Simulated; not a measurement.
Input:

Input:
```yaml
crystal:
  periodic: [false, false, false]
  atoms:
    - {symbol: Si, position_ang: [-1.58994542, 0.17812781, -0.03070299]}
    - {symbol: Ge, position_ang: [0.64894443, -0.03240287, 0.01452424]}
    - {symbol: H, position_ang: [-1.76202340, -1.34954123, -0.11051380]}
    - {symbol: H, position_ang: [1.60346683, -1.27846952, -0.02336670]}
    - {symbol: H, position_ang: [1.65157078, 1.17111330, 0.09894678]}
basis:
  gaussian:
    orbitals: def2-SVP
hamiltonian:
  xc: {name: PBE0}
total_charge: -1
```

Question: What final total energy does it print?

Answer: -2367.53937 Eh (PBE0/def2-SVP). The basis has 65 functions.

It need not be the lowest isomer of its formula. Whether it binds its extra electron was not tested at this geometry.
